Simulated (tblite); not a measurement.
Species: C8H8S (charge +1 and doublet state).
Structure used (GFN2-xTB), in Å, numbered top down from 1:
```xyz
17
C8H8S angstrom
C      2.3902   -1.1233   -0.2493
C      1.7234    0.1347    0.1869
S      2.7193    1.4093    0.5058
C      0.2997    0.2129    0.3175
C     -0.2818    1.4327    0.7243
C     -1.6409    1.5521    0.8586
C     -2.4703    0.4649    0.5948
C     -1.9160   -0.7467    0.1958
C     -0.5503   -0.8747    0.0568
H      3.4723   -1.0167   -0.2915
H      2.0300   -1.4076   -1.2399
H      2.1450   -1.9306    0.4435
H      0.3865    2.2657    0.9255
H     -2.0754    2.4910    1.1697
H     -3.5400    0.5607    0.7002
H     -2.5600   -1.5891   -0.0047
H     -0.1387   -1.8233   -0.2545
```

Structure optimised with GFN2-xTB, isolated species. This method treats the open shell by occupation alone, without spin polarisation.

Take the most abundant isotopes and a rigid rotor. The values belong to one conformer with, in the numbering `[CH3:1][C:2](=[S:3])[C+:4]1[CH:5][CH:6]=[CH:7][CH:8]=[CH:9]1`, C1–C2–C4–C5 180°.

Problem. Give the principal moments of inertia and the rotational constants in MHz.

Solution. Ia = 166.29, Ib = 521.94, Ic = 685.07 u·Å²; 505379 MHz·u·Å²/I gives A = 3039, B = 968.3, C = 737.7 MHz.

Problem. Classify the top.

Solution. An asymmetric top: κ = (2 × 968.3 − 3039 − 737.7)/(3039 − 737.7) = -0.80.

Problem. What does the inertial defect say?

Solution. Not planar: Δ = Ic − Ia − Ib = -3.15 u·Å². For a rigid frame Δ = −2 Σ m c², so Σ m c² = 1.58 u·Å² lies off the ab plane, practically all of it from hydrogen. The atom farthest from that plane is 0.90 Å away.

Problem. Give the other two planar moments, Paa and Pbb, and the rms extents of the mass along the axes.

Solution. Paa = Σ m a² = (Ib + Ic − Ia)/2 = 520.36 and Pbb = Σ m b² = (Ia + Ic − Ib)/2 = 164.71 u·Å². With the mass M = 136.03 u, the rms extents √(P/M) along a, b and c are 1.96, 1.10, 0.11 Å.

Problem. Where do the levels up to J = 5 lie, in MHz?

Solution. Above 0(0,0):
J = 1: 1(0,1) 1706, 1(1,1) 3777, 1(1,0) 4007
J = 2: 2(0,2) 5100, 2(1,2) 6958, 2(1,1) 7650, 2(2,1) 13863, 2(2,0) 13881
J = 3: 3(0,3) 10146, 3(1,3) 11719, 3(1,2) 13102, 3(2,2) 18981, 3(2,1) 19071, 3(3,1) 29923, 3(3,0) 29924
J = 4: 4(0,4) 16794, 4(1,4) 18048, 4(1,3) 20348, 4(2,3) 25790, 4(2,2) 26056, 4(3,2) 36781, 4(3,1) 36787, 4(4,1) 52053, 4(4,0) 52054
J = 5: 5(0,5) 24990, 5(1,5) 25931, 5(1,4) 29365, 5(2,4) 34280, 5(2,3) 34879, 5(3,3) 45364, 5(3,2) 45389, 5(4,2) 60624, 5(4,1) 60624, 5(5,1) 80262, 5(5,0) 80262
Those of J = 1 are B + C, A + C and A + B.

For this open shell read J as N, the rotation without spin; fine and hyperfine splittings come on top. Its GFN2-xTB frequencies are all real (lowest 62 cm⁻¹). No vibrational averaging or centrifugal distortion is included, and the geometry carries the error of its method.

Time: 0.49 s wall. Hardware: Arm Neoverse V2, one thread, shared host with 32 logical CPUs at a one-minute load of 16. This is the geometry optimisation.

The numbers are calculated, not measured.
